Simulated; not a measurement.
A nucleus of charge 93.6 with 92 electrons, 92 electrons, occupied as [Rn] 5f4 6d1 7s1. All-electron calculation, scalar-relativistic Kohn-Sham, PBE, spin-polarised, spherical densities, finite nucleus; open shells are filled with parallel spins first (spin-orbit coupling, left out, can overturn this in heavy ions); Fermi nuclear charge, rms radius 5.7436 fm. Program: a radial shooting solver on a logarithmic mesh with Libxc functionals. Some entries of the table are withheld. Estimate them.

| orbital | occ. | eigenvalue (eV) | <r^2> (bohr^2) |
|---|---|---|---|
| 1s up | 1 | -120928.5 | 0.0002494 |
| 1s down | 1 | -120928.5 | 0.0002494 |
| 2s up | 1 | -22776.46 | 0.003717 |
| 2s down | 1 | -22776.43 | 0.003717 |
| 2p up | 3 | -18824.13 | 0.003352 |
| 2p down | 3 | -18824.10 | 0.003352 |
| 3s up | 1 | -5796.095 | 0.02380 |
| 3s down | 1 | -5795.667 | 0.02380 |
| 3p up | 3 | -4702.948 | 0.02568 |
| 3p down | 3 | -4702.501 | 0.02568 |
| 3d up | 5 | -3776.192 | 0.02142 |
| 3d down | 5 | -3775.837 | 0.02141 |
| 4s up | 1 | -1504.269 | 0.1094 |
| 4s down | 1 | -1503.977 | 0.1095 |
| 4p up | 3 | -1147.175 | 0.1283 |
| 4p down | 3 | -1146.930 | 0.1282 |
| 4d up | 5 | -795.3960 | 0.1397 |
| 4d down | 5 | -795.1249 | 0.1396 |
| 4f up | 7 | -425.8175 | 0.1376 |
| 4f down | 7 | -425.3930 | 0.1375 |
| 5s up | 1 | -349.7079 | 0.4650 |
| 5s down | 1 | -348.2752 | 0.4633 |
| 5p up | 3 | -238.4265 | 0.5922 |
| 5p down | 3 | -236.5386 | 0.5895 |
| 5d up | 5 | -123.0775 | 0.8171 |
| 5d down | 5 | -120.7260 | 0.8129 |
| 6s up | 1 | -65.3457 | 2.204 |
| 6s down | 1 | -62.7398 | 2.218 |
| 6p up | 3 | -38.0154 | 3.334 |
| 6p down | 3 | -35.7058 | 3.367 |
| 5f up | 4 | -19.2456 | 2.047 |
| 5f down | 0 | -16.6225 | 2.093 |
| 7s up | 1 | -14.3825 | (1) |
| 6d up | 1 | (2) | 7.821 |
| 7s down | 0 | -12.6102 | (3) |
| 6d down | 0 | (4) | 8.040 |

Answer. 
(1) 7s up <r^2> (bohr^2): 12.76
(2) 6d up eigenvalue (eV): -13.7307
(3) 7s down <r^2> (bohr^2): 12.99
(4) 6d down eigenvalue (eV): -11.8051

The run behind this took 0.46 s (wall time) on one thread (processor not recorded).
